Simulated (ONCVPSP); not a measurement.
**mendelevium (Md): one change to an ONCV potential, before and after**

| Property | Result |
| --- | --- |
| Element | Md (Z = 101) |
| Generator | ONCVPSP 4.0.1 |
| Type | optimised norm-conserving Vanderbilt (ONCV) |
| Functional | PBE |
| Relativity | scalar-relativistic |
| Frozen core | [Xe] 4f14 5d10 |
| Valence charge | 23 |
| Reference configuration | 5f13 6s2 6p6 7s1 (charge +1) |
| Partial waves | 6s+7s: rc 2.15 bohr, ncon 5, nbas 8, qcut 6.5 1/bohr, 2 projectors; 6p: rc 1.85 bohr, ncon 4, nbas 9, qcut 6.8 1/bohr, 2 projectors, debl 4 Ha; d scattering state at 0.08 Ha: rc 1.65 bohr, ncon 3, nbas 7, qcut 5.9 1/bohr, 2 projectors, debl 1.7 Ha; 5f: rc 1.55 bohr, ncon 4, nbas 9, qcut 11 1/bohr, 3 projectors, debl 1.8 Ha |
| Local potential | polynomial inside 1.50 bohr (lpopt 5, dvloc0 0 Ha) |
| Core correction | none |

In the d channel the program set the typed energies aside and used 0.050, 1.750 Ha.

All-electron outer shells of the reference configuration (PBE, scalar-relativistic, ld1.x):

```tsv
shell	level (eV)	outermost node (bohr)	outermost maximum (bohr)
6s	-68.98	0.65	1.12
6p	-32.20	0.75	1.38
5f	-12.31	0.36	0.81
7s	-9.68	1.47	2.96
```

Change: fully relativistic.

Cutoffs: the cutoffs (Ha) at which the residual kinetic energy of the hardest occupied pseudo-wave falls to 1 and 0.1 mHa per electron; they do not see the model core or the augmentation charge, which bear on the density cutoff. Errors are all-electron minus pseudo energies relative to the spin-unpolarised reference configuration.

Problem. Predict the effect on cutoff, ghosts and configuration errors.

Solution. The potential gets neither clearly harder nor softer (50 Ha and 55 Ha → 50 Ha and 55 Ha); of the 4 tests that both files solve, the error grows in 0 and shrinks in 4 by more than 15 % and 0.3 meV (median size 31.1 → 1.1 meV); neither file shows a bound ghost.

| quantity | base | changed |
| --- | --- | --- |
| cutoff, loose | 50 Ha | 50 Ha |
| cutoff, tight | 55 Ha | 55 Ha |
| loose cutoff by channel | s 16 Ha, p 17 Ha, f 50 Ha | s 16 Ha, p 17 Ha, f 50 Ha |
| bound ghosts | none | none |
| GHOST(+) flags under 300 eV | s at 90.4 eV, p at 217.7 eV | s at 89.3 eV, p3/2 at 210.3 eV |
| error for 5f13 6s2 6p6 7s2, meV [ΔE -6.81 → -6.84 eV] | +5.4 | -0.3 |
| error for 5f13 6s2 6p6 7s0, meV [ΔE 12.78 → 12.80 eV] | -8.6 | +0.8 |
| error for 5f12 6s2 6p6 7s0, meV [ΔE 40.74 → 40.39 eV] | +54 | +12 |
| error for 5f13 6s2 6p5 7s2, meV [ΔE 23.63 → 25.48 eV] | -63 | -1.4 |
| s: phases at 2.19 bohr within 0.05 rad from the reference energy up to (Ha; the scan ends near 5) | 3.2 | 3.2 |

Run times: of two timed runs behind this, the shorter took 8.5 s of wall time and the longer 14 s, on one thread (processor not recorded).
